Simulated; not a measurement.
Reaction (ligand exchange at a Ge–Te bond): `[CH3][Zn][Te][GeH2][F]` + `[NH2][GeH3]` → `[F][GeH2][NH][GeH3]` + `[CH3][Zn][TeH]`

Isolated molecules relaxed with PBE0-D4/def2-TZVP; ΔE leaves out vibrations. CCSD(T)/CBS is the MP2 limit (def2-TZVPP, def2-QZVPP) plus CCSD(T) − MP2 in def2-TZVPP, frozen cores. DFT in def2-TZVPP. HSE06 is defined as in plane-wave codes. def2 core potentials past Kr. For Ge, Te outer-core shells are correlated without core-valence functions, which leaves a few kJ/mol of doubt a bond. Scalar relativity is left out up to krypton. Each species was taken in one conformer, which may not be the lowest.

```
             level  ΔE (kJ/mol)  difference from CCSD(T)/CBS
            PBE-D4         61.0                          8.0
         r2SCAN-D4         60.0                          7.0
        r2SCANh-D4         60.2                          7.2
        r2SCAN0-D4         60.3                          7.3
            B2PLYP         49.8                         -3.2
            revPBE         57.0                          4.0
            r2SCAN         59.7                          6.7
           r2SCANh         59.7                          6.7
           r2SCAN0         59.7                          6.7
             HSE06         58.8                          5.8
             BHLYP         49.8                         -3.2
RPA@PBE/def2-TZVPP         42.7                        -10.3
      MP2/def2-SVP         52.9                         -0.1
SCS-MP2/def2-TZVPP         45.4                         -7.6
      HF/CBS(def2)         41.4                        -11.6
     MP2/CBS(def2)         57.1                          4.1
       CCSD(T)/CBS         53.0                            0
```

Largest T1 diagnostic among the species: 0.013.

Leaving LDA and LC-ωPBE aside and taking each functional with its dispersion term where it has one, the values, not all of them listed here, spread over 13.4 kJ/mol, from CAM-B3LYP-D4 to PBE-D4. The D4 term adds +3.4 kJ/mol with B3LYP and +1.8 kJ/mol with PBE0; it sums over pairs of atoms, weighted by their polarisabilities, and B3LYP, whose exchange is more repulsive, gets the larger term. In def2-TZVPP, CCSD(T) changes the Hartree–Fock value by +3.4 kJ/mol (the triples alone add +2.0 kJ/mol) and MP2 changes it by +7.6 kJ/mol.

B3LYP here is the variant with VWN-RPA as its local correlation; programs differ in this.

CCSD(T)/CBS has its own doubt, a few kJ/mol and more with outer-core shells, so smaller differences from it don't rank the levels.

Wall times of runs on species here (7 to 10 atoms): PBE0-D4/def2-TZVPP single point (4 runs), 1.4 to 4.9 s each on 2 to 4 threads, plus one NVIDIA H100 GPU for one of the runs; B3LYP-D4/def2-TZVPP single point (4 runs), 1.9 to 7.5 s each on 2 to 4 threads, plus one NVIDIA H100 GPU for one of the runs; r2SCAN-D4/def2-TZVPP single point (4 runs), 2.7 to 6.5 s each on 2 to 4 threads, plus one NVIDIA H100 GPU for one of the runs; PBE0-D4/def2-TZVP vibrational analysis (4 runs), 38 to 82 s each on 2 to 4 threads, plus one NVIDIA H100 GPU for 2 of the runs. They ran on AMD EPYC 7R13 or Arm Neoverse V2 (where recorded). Some hosts and some GPUs were shared with other jobs. The program was a development build.
